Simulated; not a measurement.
Isolated molecules relaxed with PBE0-D4/def2-TZVP; ΔE leaves out vibrations. CCSD(T)/CBS adds triple-zeta CCSD(T) − MP2 to the extrapolated MP2 energy (def2 sets, frozen cores). For Ge outer-core shells are correlated without core-valence functions, which leaves a few kJ/mol of doubt a bond. Scalar relativity is left out up to krypton. One conformer a species, not always the lowest.

Consider the redistribution: `N[SiH2]OC=O` + `C[SiH2][O][GeH3]` → `C[SiH2]O[SiH2]N` + `O=C[O][GeH3]`.

`N[SiH2]OC=O`:

Cartesian coordinates in Å:
```
N 0.645 1.548 1.109
Si 0.323 0.547 -0.223
O -0.498 -0.856 0.299
C -0.840 -1.769 -0.601
O -0.615 -1.687 -1.776
H -0.072 2.115 1.530
H 1.388 1.345 1.756
H 1.606 0.113 -0.811
H -0.577 1.263 -1.149
H -1.361 -2.618 -0.134
```

`C[SiH2][O][GeH3]`:

Cartesian coordinates in Å:
```
C 0.225 -2.174 -0.525
Si 0.497 -0.581 0.391
O -0.419 0.590 -0.297
Ge -0.666 2.314 0.040
H -0.825 -2.472 -0.481
H 0.826 -2.974 -0.085
H 0.508 -2.071 -1.575
H 1.938 -0.193 0.342
H 0.127 -0.738 1.828
H -1.675 2.798 -1.007
H 0.683 3.039 -0.098
H -1.219 2.460 1.468
```

`C[SiH2]O[SiH2]N`:

Cartesian coordinates in Å:
```
C -2.083 -0.944 -1.447
Si -0.358 -0.362 -1.077
O -0.265 0.082 0.497
Si 0.802 0.376 1.706
N 2.166 1.311 1.289
H -2.171 -1.234 -2.498
H -2.809 -0.152 -1.250
H -2.342 -1.808 -0.831
H -0.008 0.800 -1.940
H 0.627 -1.448 -1.349
H 0.037 1.107 2.741
H 1.320 -0.926 2.193
H 2.980 0.899 0.865
H 2.105 2.298 1.102
```

`O=C[O][GeH3]`:

Z-matrix (Å, degrees):
```
Ge
O 1 1.840
H 1 1.528 2 108.6
H 1 1.531 2 100.3 3 118.0
H 1 1.528 2 108.6 3 -124.0
C 2 1.318 1 113.7 3 62.0
O 6 1.203 2 124.7 1 0.0
H 6 1.101 2 111.6 1 -180.0
```

```tsv
species	CCSD(T)/def2-TZVPP energy (Eh)
`N[SiH2]OC=O`	-535.11315
`C[SiH2][O][GeH3]`	-2482.70202
`C[SiH2]O[SiH2]N`	-751.49662
`O=C[O][GeH3]`	-2266.32800
```

Task: Work out ΔE.

Result: ΔE = (-751.49662) + (-2266.32800) − (-535.11315) − (-2482.70202) = -0.00945 Eh = -24.8 kJ/mol. CCSD(T)/CBS gives -25.2 kJ/mol.

Largest T1 diagnostic among the species: 0.015.

Wall times of runs on species here (8 to 14 atoms): PBE0-D4/def2-TZVPP single point (4 runs), 1.4 to 3.4 s each; PBE0-D4/def2-TZVP relaxation (4 runs), 14 s to 2.2 min each; PBE0-D4/def2-TZVP vibrational analysis (2 runs), 85 s to 2.5 min each; CCSD(T)/def2-TZVPP single point (4 runs), 30 s to 12 min each. They ran on 2 to 4 threads of Arm Neoverse V2 or Intel Xeon 6975P-C. The hosts were shared, so the times are rough. The program was a development build.
